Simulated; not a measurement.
A set of 12 reactions (group exchange), with CCSD(T)/CBS values in kJ/mol:

```tsv
reaction	ΔE
`[SiH3]C1(S)CO1` + `BC(F)[SiH3]` → `FC([SiH3])B[SiH3]` + `SC1CO1`	4.8
`OC(O)(O)O[SiH3]` + CH₄ → `CC(O)(O)O` + `O[SiH3]`	10.6
`C[Se][Ge]([CH3])([F])[Cl]` + `[OH][AlH2]` → `C[Se][AlH][OH]` + `[CH3][GeH]([F])[Cl]`	-55.3
`CCC(=O)N(C)C` + `CCC` → `CCCC(=O)N(C)C` + `CC`	-3.2
`CC(=S)[SeH]` + `[SiH3][SiH3]` → `[SiH3][SiH2][SeH]` + `CC=S`	-76.8
`O[SiH2]N[SiH2][SiH3]` + `C/C=C/O` → `C/C=C(\O)[SiH3]` + `O[SiH2]N[SiH3]`	5.3
`C[SiH2]B(O)O` + `CCSS` → `C[SiH2]CSS` + `CB(O)O`	-60.8
`[SiH3][SeH]` + `[CH3][GaH][F]` → `[CH3][Ga]([F])[SeH]` + SiH₄	-53.9
`CC[SiH2]SC` + `NCC[SiH2]N` → `CS[SiH2][SiH2]N` + `CCCCN`	31.9
`C[Se][AlH2]` + `[BH2][AlH2]` → `C[Se][BH][AlH2]` + `[AlH3]`	11.1
`F[SiH2]C#[C][GeH3]` + `c1ccccc1` → `[GeH3][c]1ccccc1` + `C#C[SiH2]F`	31.8
`O[SiH]([SiH3])[SeH]` + `BF` → `FB[SeH]` + `O[SiH2][SiH3]`	3.6
```

Gas-phase electronic energies from the program, PBE0-D4/def2-TZVP geometries. CCSD(T)/CBS is the MP2 limit (def2-TZVPP, def2-QZVPP) plus CCSD(T) − MP2 in def2-TZVPP, frozen cores. This one scheme is used for every species. Double bonds are as drawn, so ΔE can hold a change between cis and trans. DFT in def2-TZVPP. B3LYP here is the variant with VWN-RPA as its local correlation; programs differ in this. For Ga, Ge, Se outer-core shells are correlated without core-valence functions, which leaves a few kJ/mol of doubt a bond. Scalar relativity is left out up to krypton. Each species was taken in one conformer, which may not be the lowest.

**Question.** Give the mean, mean absolute and largest difference (level minus CCSD(T)/CBS, kJ/mol) for: PBE0-D4, B3LYP-D4, ωB97M-V, B2PLYP, PBE, r2SCAN, PBE0, B3LYP, HF/def2-TZVPP, MP2/def2-TZVPP, CCSD(T)/def2-TZVPP, MP2/def2-QZVPP, MP2/CBS(def2), CCSD/CBS(def2). (Best estimate.)

**Answer.** The calculation gave: 
| level | mean | mean absolute | largest |
| --- | --- | --- | --- |
| PBE0-D4 | 0.7 | 5.1 | -12.2 |
| B3LYP-D4 | 2.0 | 3.2 | 10.1 |
| ωB97M-V | 1.4 | 2.6 | 8.9 |
| B2PLYP | 1.2 | 2.8 | 6.0 |
| PBE | 0.6 | 7.3 | -15.4 |
| r2SCAN | 0.9 | 4.5 | 9.9 |
| PBE0 | 0.5 | 5.4 | -12.4 |
| B3LYP | 1.5 | 3.5 | 9.0 |
| HF/def2-TZVPP | 2.7 | 8.9 | 24.0 |
| MP2/def2-TZVPP | 0.7 | 3.7 | 9.3 |
| CCSD(T)/def2-TZVPP | 0.1 | 2.4 | 4.9 |
| MP2/def2-QZVPP | 0.7 | 3.7 | 6.7 |
| MP2/CBS(def2) | 0.6 | 3.8 | 7.2 |
| CCSD/CBS(def2) | 0.1 | 1.6 | 5.3 |

The largest T1 diagnostic in the set is 0.016, for `CC=S` (customary mark 0.02).

CCSD(T)/CBS is a level of theory with its own doubt, and the functionals carry their triple-zeta basis error, so these figures describe this set and don't rank the functionals.

Wall-clock times of runs on species here (4 to 21 atoms): PBE0-D4/def2-TZVPP single point (48 runs), 0.25 to 8.5 s each on 2 to 4 threads, plus one NVIDIA H100 GPU for 7 of the runs; wB97M-V/def2-TZVPP single point (48 runs), 0.9 to 27 s each on 2 to 4 threads, plus one NVIDIA H100 GPU for 7 of the runs; MP2/def2-QZVPP single point (38 runs), 4.3 to 42 s each on 2 to 4 threads, plus one NVIDIA H100 GPU for 9 of the runs; PBE0-D4/def2-TZVP vibrational analysis (28 runs), 1.7 s to 9 min each on 2 to 4 threads, plus one NVIDIA H100 GPU for 2 of the runs. They ran on various AMD EPYC, Arm Neoverse and Intel Xeon processors (where recorded). Some hosts and some GPUs were shared with other jobs. The program was a development build.
